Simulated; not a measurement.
A nudged elastic band was laid between two geometries of F$_{4}$H$_{4}$OW (10 atoms, charge 0, multiplicity 1).

Computed with an electronic-structure code, RKS B3LYP-D4/def2-SVP.

```json
{
 "movable images": "5",
 "climbing image": "yes",
 "spring": "5.0 eV/Å²",
 "optimiser": "quadratic models (default)",
 "start path": "through a guess of the saddle point",
 "force threshold": "0.05 eV/Å",
 "iteration limit": "60",
 "end points": "relaxed"
}
```

Image 0:

```xyz
10
Properties=species:S:1:pos:R:3
W -0.152 -0.021 0.090
H -0.368 0.135 1.754
H 1.023 -0.843 0.992
F -0.607 1.757 -0.329
F -1.992 -0.322 0.306
F -0.246 -1.722 -0.671
F 1.296 0.254 -1.130
O 1.391 1.438 1.081
H 1.930 1.733 0.324
H 2.001 0.967 1.670
```

Image 6:

```xyz
10
Properties=species:S:1:pos:R:3
W 0.074 0.369 -0.420
H 0.763 -0.787 2.882
H 1.648 -0.118 -0.020
F -0.519 1.645 -1.652
F -1.460 0.563 0.633
F -0.189 -1.409 0.100
F 0.650 -0.425 -2.012
O 0.812 1.793 0.556
H 1.707 1.805 0.923
H 0.790 -0.058 3.097
```

(1) Which bonds break or form, and what moves?

(2) What energy profile does the band end with?

(3) What is the geometry of the highest image?

Results:

(1) Bonds broken: W1–H2, O8–H10. Bonds formed: H2–H10. F4H4OW becomes F4H2OW + H2.

(2) The run converged. The highest image is number 3 of 0 to 6, 1.27 eV above the first end and 1.37 eV above the last; the last end lies 0.10 eV below the first. The profile has 2 maxima (images 1, 3) with wells between them (image 2): this band takes more than one step, which may be the mechanism or a detour left from its start path. Neighbouring images differ by up to 1.2 eV, so the band resolves the path poorly. A vibrational analysis at the climbing image gives one clearly imaginary mode, 1196i cm⁻¹: a first-order saddle point. The orbitals stay closed-shell, which can raise the energy where a bond breaks towards radicals; this wasn't checked here.

| image | path coordinate (Å) | energy (eV) | W1–H2 (Å) | O8–H10 (Å) | H2–H10 (Å) |
| --- | --- | --- | --- | --- | --- |
| 0 | 0.00 | 0.00 | 1.69 | 0.97 | 2.51 |
| 1 | 1.83 | 0.11 | 1.68 | 0.97 | 2.61 |
| 2 | 3.66 | 0.02 | 1.69 | 0.97 | 2.33 |
| 3 | 5.49 | 1.27 | 1.92 | 1.32 | 0.95 |
| 4 | 6.28 | 0.31 | 2.37 | 2.06 | 0.76 |
| 5 | 7.07 | -0.04 | 2.99 | 2.66 | 0.76 |
| 6 | 7.86 | -0.10 | 3.57 | 3.14 | 0.76 |

(3) 
```xyz
10
Properties=species:S:1:pos:R:3
W 0.112 0.166 -0.072
H 0.453 -0.532 1.679
H 1.714 -0.315 0.207
F -0.272 1.761 -0.959
F -1.470 0.480 0.911
F -0.517 -1.581 -0.144
F 0.743 -0.287 -1.780
O 0.909 1.561 1.271
H 1.853 1.760 1.163
H 0.751 0.363 1.813
```

Time of the run: 6 min on 4 threads of Arm Neoverse V1, with other jobs on the host, peak memory 0.32 GiB.
